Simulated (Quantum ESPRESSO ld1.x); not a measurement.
Values are calculated unless marked as measured or tabulated.
All-electron atom: Bk II in [Rn] 5f9 7s1.

Code: ld1.x of Quantum ESPRESSO 7.5. Model: scalar-relativistic Kohn-Sham, LDA (Slater exchange, Perdew-Zunger correlation), spin-polarised, spherical densities, point nucleus; open shells are filled with parallel spins first.

Energy parts (eV):
| part | energy |
|---|---|
| total | -872443.2 |
| kinetic | 1053471.7 |
| electron-nucleus | -2233849.9 |
| Hartree | 321669.9 |
| exchange-correlation | -13734.9 |

Orbitals (lengths in bohr, moments of r in powers of bohr; <r^-3> diverges for s and p1/2; r(90%) holds 90 % of the orbital's charge):
orbital,occ.,eigenvalue (eV),<1/r>,<r>,<r^-3>,r(90%)
1s up,1,-132282,136.0,0.01258,-,0.0234
1s down,1,-132282,136.0,0.01258,-,0.0234
2s up,1,-25252.4,32.06,0.05278,-,0.0827
2s down,1,-25252.4,32.06,0.05278,-,0.0827
2p up,3,-20540.8,25.85,0.05001,59720,0.0819
2p down,3,-20540.8,25.85,0.05001,59720,0.0819
3s up,1,-6486.68,11.74,0.1364,-,0.201
3s down,1,-6486.10,11.74,0.1364,-,0.201
3p up,3,-5196.63,10.02,0.1420,14790,0.213
3p down,3,-5196.03,10.02,0.1420,14790,0.213
3d up,5,-4174.21,9.235,0.1295,1561,0.200
3d down,5,-4173.72,9.235,0.1295,1561,0.200
4s up,1,-1706.41,5.140,0.2937,-,0.420
4s down,1,-1705.98,5.139,0.2937,-,0.420
4p up,3,-1286.35,4.446,0.3191,4002,0.460
4p down,3,-1285.95,4.446,0.3190,4002,0.460
4d up,5,-897.670,4.014,0.3300,388.9,0.487
4d down,5,-897.230,4.014,0.3300,388.9,0.487
4f up,7,-496.907,3.677,0.3216,88.87,0.495
4f down,7,-496.299,3.677,0.3215,88.88,0.495
5s up,1,-393.039,2.362,0.6006,-,0.847
5s down,1,-391.211,2.366,0.5998,-,0.845
5p up,3,-259.671,2.014,0.6800,1009,0.966
5p down,3,-257.399,2.019,0.6789,1014,0.965
5d up,5,-128.943,1.684,0.7900,81.32,1.15
5d down,5,-126.315,1.688,0.7888,81.83,1.15
5f up,7,-11.2933,1.103,1.227,8.892,2.00
5f down,2,-8.7694,1.085,1.261,8.657,2.08
6s up,1,-62.2925,1.001,1.324,-,1.88
6s down,1,-59.8759,0.9943,1.332,-,1.90
6p up,3,-31.2609,0.7720,1.676,152.7,2.43
6p down,3,-29.4203,0.7621,1.694,147.3,2.46
7s up,1,-9.9172,0.3514,3.542,-,5.11
7s down,0,-8.9127,0.3442,3.627,-,5.27

The highest occupied level is 5f down at -8.769 eV. The configuration is held as typed, so some empty levels lie below it. The density falls to 0.001 e/bohr^3 at r = 4.43 bohr.

Timing: the run behind this took 2.4 s (wall time) on one thread (processor not recorded).
